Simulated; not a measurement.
Results at the PBE0-D4/def2-TZVP geometry: HOMO–LUMO gap (B3LYP/def2-TZVPP) 7.09 eV; LUMO energy (PBE0/def2-TZVPP) -0.84 eV; size of the dipole moment (ωB97M-V/def2-TZVPP) 2.01 D.

Each molecule was computed in one conformer, which needn't be the lowest.

Q: Which molecule gave them?
A. `[CH3][Al]([Cl])[O][SiH3]`
B. `[NH2][Al]([NH2])[F]`
C. `C=[CH][Al]([CH]=C)[CH]=C`
D. `C[O][Al]([F])[O][SiH3]`

A: D. The others give `C=[CH][Al]([CH]=C)[CH]=C`: 5.85, -1.51, 0.00; `[NH2][Al]([NH2])[F]`: 6.53, -0.09, 2.33; `[CH3][Al]([Cl])[O][SiH3]`: 7.72, -0.49, 1.64.

B3LYP here is the variant with VWN-RPA as its local correlation; programs differ in this.

Wall-clock times of runs on species here: PBE0-D4/def2-TZVP vibrational analysis (2 runs), 2.6 to 3.7 min each. They ran on 2 to 4 threads (processor not recorded). Development build of the program.
